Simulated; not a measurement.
All-electron atom: Tb2+ in [Kr] 4d10 4f9 5s2 5p5.75 5f0.25 (fractional occupations, a model configuration). All-electron calculation, scalar-relativistic Kohn-Sham, SOGGA, spin-polarised, spherical densities, finite nucleus; open shells are filled with parallel spins first (spin-orbit coupling, left out, can overturn this in heavy ions); Fermi nuclear charge, rms radius 5.06 fm. Program: a radial shooting solver on a logarithmic mesh with Libxc functionals.

Radial electron density D(r) = 4 pi r^2 rho(r):

r (bohr)  D(r) (e/bohr)   spin D(r)
0.001471          8.151  0.00000207
0.00174           10.58  0.00000310
0.002041          13.48  0.00000465
0.002396          17.05  0.00000712
0.002834          21.65   0.0000114
0.003326          26.91   0.0000181
0.003903          33.07   0.0000291
0.004617          40.49   0.0000486
0.005418          48.35   0.0000797
0.006409          57.13    0.000135
0.007521          65.57    0.000221
0.008826          73.48    0.000362
0.01044           80.43    0.000600
0.01225           84.97    0.000959
0.01438           86.92     0.00150
0.01701           86.02     0.00235
0.01996           82.97     0.00348
0.02342           79.22     0.00495
0.02771           76.85     0.00680
0.03251           78.39     0.00860
0.03816           84.90     0.00996
0.04514           96.18      0.0101
0.05297           107.7     0.00840
0.06216           115.0     0.00468
0.07353           113.8    0.000497
0.08629           104.6     0.00149
0.1013            93.06      0.0176
0.1198            86.89      0.0696
0.1406            90.83       0.179
0.1663            99.88       0.399
0.1951            101.7       0.760
0.229             89.32        1.33
0.2709            66.20        2.20
0.3179            48.38        3.27
0.373             43.96        4.43
0.4413            49.44        5.45
0.5178            52.39        5.95
0.6077            46.45        5.85
0.7189            33.97        5.24
0.8436            22.99        4.38
0.99              16.24        3.45
1.171             12.55        2.49
1.374             9.961        1.67
1.613             7.158       0.989
1.908             4.258       0.492
2.239             2.139       0.216
2.627            0.8810      0.0837
3.108            0.2857      0.0340
3.647           0.09132      0.0246
4.314           0.04137      0.0284
5.063           0.03968      0.0374
5.941           0.04607      0.0457
7.028           0.04355      0.0435
8.248           0.03101      0.0310
9.679           0.01701      0.0170
11.45          0.006490     0.00649
13.44          0.001714     0.00171
15.77         0.0002833    0.000283

D(r) has 5 maxima, at r = 0.0148, 0.0663, 0.185, 0.506, 6.28 bohr, and minima at 0.0284, 0.122, 0.361, 4.67 bohr, inside which lie 1.93, 11.17, 29.36, 62.79 electrons.

Time and hardware: the calculation behind this took 0.46 s on one thread (processor not recorded).
